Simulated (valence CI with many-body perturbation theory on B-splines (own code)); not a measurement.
## Mc101+: key properties

Method: relativistic CI+MBPT: four valence electrons over a frozen Dirac-Fock core [Ne], a basis of 11 s, 11 p, 10 d, 8 f, 5 g, 2 h functions for each j, with the one-electron correlation potential Σ1 (screened to all orders), the two-electron term Σ2, the three-electron term Σ3, Breit, model QED; selected single and double excitations, second order for the rest, scaled by the run's own slope (own B-spline code, finite nucleus).

No measured spectrum was set against this ion. As an estimate, large intervals hold to a few tenths of a per cent, small ones and those within an open d or f shell to about a per cent. Among the levels kept, up to 1100 cm⁻¹ of a level comes from second order outside the variational space, and about a tenth of that is noise between levels of different J, which matters for small intervals. The start configuration was taken from a lighter ion of the sequence.

Levels are named by their leading jj configuration (3d3/2^4 stands for four electrons in 3d with j = 3/2), which in mixed levels can hold well under half, so a name can repeat and another be missing.

Rates and lifetimes use the calculated energies. Strong lines usually hold to 10 to 20 %, long lifetimes can be off by a factor of two.

**Question.** What is the ground level?

**Answer.** (3s^2 3p1/2^2) J=0, composition 67 % 3s2.3p2 3P + 33 % 3s2.3p2 1S.

**Question.** Where does the other parity begin?

**Answer.** At (3s 3p1/2^2 3p3/2) J=2, 3818 eV.

**Question.** How well does LS coupling describe the low levels?

**Answer.** Among the lowest 20 levels the leading LS term, summed over configurations, holds 58 % on average. For single configurations the figures are 54 % in LS and 92 % in jj coupling. Terms mix most in the J = 2 level at 4884 eV, where the leading one holds 27 %.

**Question.** Among levels below 12066 eV, which E1 lines absorb most strongly from the ground level?

**Answer.** to (3s^2 3p1/2 3d3/2) J=1 at 0.3126 nm, f = 1.99; to (3s 3p1/2^2 4p1/2) J=1 at 0.1216 nm, f = 0.287; to (3s^2 3p1/2 4d3/2) J=1 at 0.1084 nm, f = 0.243.

**Question.** Name the longest-lived excited levels whose lifetime is computed, and their main decay.

**Answer.** (3s^2 3p1/2 3d3/2) J=2 at 3870 eV lives 30.8 ps, mostly by E1 to (3s^2 3p1/2 3p3/2) J=2; (3s^2 3p1/2 3p3/2) J=2 at 3497 eV lives 28.3 ps, mostly by E2 to (3s^2 3p1/2^2) J=0; (3s 3p1/2^2 3p3/2) J=2 at 3818 eV lives 12.8 ps, mostly by E1 to (3s^2 3p1/2 3p3/2) J=1.

**Question.** What is the ionisation energy?

**Answer.** 20866 eV.

Run time: the run behind this took 3.9 min (wall time) on one thread of Arm Neoverse N1. The host was shared with other jobs, which can slow a run.
